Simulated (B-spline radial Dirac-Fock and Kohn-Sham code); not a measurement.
**Atomic SCF run for U⁷⁺**

ΔSCF core binding energies without Breit or QED terms, calculated with a radial B-spline solver. Keys: rel is the Hamiltonian (dirac, or spin-free x2c and nr, where L3 and M5 stand for the whole 2p and 3d shells), method is hf or an exchange,correlation pair (spin-unpolarised, also for the hole states), nuc the nuclear model, radius_factor scales its radius, rmax is the box in bohr, h the logarithmic mesh step, order the B-spline order, points the quadrature points per cell, c_factor scales the speed of light, and damp, ndamp, maxit and tol steer the iteration. The run stops when the commutator error falls below 10·tol·max(1, Z/10), or the numerical noise floor, and the energy has settled to about 1e-8 Ha; the virial ratio is −V/T.

Input (task.json):

```json
{"items": [{"Z": 92, "q": 7, "cfg": [[1, 0, 2], [2, 0, 2], [2, 1, 6], [3, 0, 2], [3, 1, 6], [3, 2, 10], [4, 0, 2], [4, 1, 6], [4, 2, 10], [4, 3, 14], [5, 0, 2], [5, 1, 6], [5, 2, 10], [6, 0, 2], [6, 1, 5]], "A": 238, "rrms": 5.8571, "do": "settings", "holes": ["K", "L3", "M5"],
  "settings": [{"rel": "dirac", "method": "hf", "nuc": "fermi", "radius_factor": 1.0, "rmax": 45.0, "h": 0.3, "order": 3, "points": 10, "c_factor": 1.0, "maxit": 94, "damp": 0.5, "ndamp": 3, "tol": 1e-08}]}]}
```

Command: `python xray2_run.py task.json out`

Ground-state iterations:

```
iter   energy (Ha)        error
   1   -28024.71060097  3.49e+00
   2   -28036.77090843  3.94e-01
   3   -28037.94339471  1.27e-01
   4   -28038.05257624  4.53e-02
   5   -28038.06955307  1.12e-02
   6   -28038.07053074  3.54e-03
   7   -28038.07061889  3.00e-04
   8   -28038.07061973  3.15e-05
   9   -28038.07061974  1.04e-06
  10   -28038.07061974  1.31e-07
```

The ground state converged in 10 iterations, with total energy -28038.07062 Ha, virial ratio 1.81818 and highest orbital energy -102.17 eV. ΔSCF binding energies: K (1s) 116429.2 eV, L3 (2p3/2) 17331.5 eV, M5 (3d5/2) 3667.3 eV.

Question: One setting is unsound. Which, and why?

Answer: order is too low for an accurate radial basis. With the default settings (Dirac Hartree-Fock): The ground state converged in 10 iterations, with total energy -28042.62409 Ha, virial ratio 1.81821 and highest orbital energy -102.38 eV. ΔSCF binding energies: K (1s) 116430.8 eV, L3 (2p3/2) 17328.8 eV, M5 (3d5/2) 3664.2 eV.
